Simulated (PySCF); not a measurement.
Input for PySCF:
```python
from pyscf import gto, scf, dft

mol = gto.Mole()
mol.atom = '''
    C    -0.000000   -0.000000   -0.468661
    C     0.000000    0.000000    0.723271
    H    -0.000000   -0.000000   -1.527659
'''
mol.basis = 'cc-pvdz'
mol.charge = 0
mol.spin = 1
mol.verbose = 5
mol.build()

mf = dft.UKS(mol)
mf.xc = 'pbe0'
mf.disp = 'd3bjm'
mf.kernel()
```

### Question
Predict the Mulliken (on the basis functions themselves) charges in atom order from PBE0-D3BJM/cc-pVDZ (PySCF).

### Answer
C1 0.10, C2 -0.14, H3 0.04

### Question
Give the dipole moment at the level PBE0-D3BJM/cc-pVDZ.

### Answer
0.74 D

### Question
Give the nuclear repulsion energy at the level PBE0-D3BJM/cc-pVDZ.

### Answer
20.3915 Eh

### Question
Give the HOMO energy at the level PBE0-D3BJM/cc-pVDZ.

### Answer
-8.47 eV

### Question
Give the <S^2> at the level PBE0-D3BJM/cc-pVDZ.

### Answer
0.785

### Question
What total energy does PBE0-D3BJM/cc-pVDZ give?

### Answer
-76.512887 Ha

These values belong to the state on which the SCF converged, which isn't shown to be the lowest.
